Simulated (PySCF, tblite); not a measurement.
**Isomers of C20H12BN**

All values: TDA CAM-B3LYP/def2-SVP, gas phase, PySCF SCF with an in-house response code, fitting set def2-universal-JFIT up to Ne and JKFIT beyond, grid level 1 (kernel 0), vertical, one conformer each, geometries GFN2-xTB; core orbitals frozen in the response, virtual orbitals above 1.5 Eh left out. The lowest 6 singlets were sought, and the brightest is taken among them. The runs took about 3 CPU minutes each on shared server CPUs. Energies are electronic, without zero-point or thermal terms, against the lowest isomer listed.

(1) Which of these isomers is lowest in DFT energy?
A. B1C=Cc2c3c4c(ccc5ccc6cccc2c6c54)C=CN13
B. B1C=c2ccc3cccc4c5cccc6c5c(c2c34)N1C=C6
C. B1C=Cc2ccc3ccc4ccc5cccc6c5c4c3c2N16
D. B1Nc2cccc3c4cccc5ccc6ccc1c(c23)c6c54

(2) Give energies, gaps and lowest singlets for all.

## Answers

(1) D.

(2) 
```
                                isomer  DFT energy / kcal/mol  GFN2-xTB energy / kcal/mol  HOMO-LUMO gap / eV  S1 / eV  f(S1)
B1C=Cc2c3c4c(ccc5ccc6cccc2c6c54)C=CN13                   19.0                         8.2                5.58     3.59  0.264
   B1C=Cc2ccc3ccc4ccc5cccc6c5c4c3c2N16                   18.1                         7.5                5.86     3.65  0.181
  B1Nc2cccc3c4cccc5ccc6ccc1c(c23)c6c54                    0.0                         0.0                6.05     3.88  0.045
B1C=c2ccc3cccc4c5cccc6c5c(c2c34)N1C=C6                   21.7                        10.3                5.51     3.47  0.268
```

Hardware for the timed runs behind this: one thread of Arm Neoverse V1. The hosts were shared with other jobs.
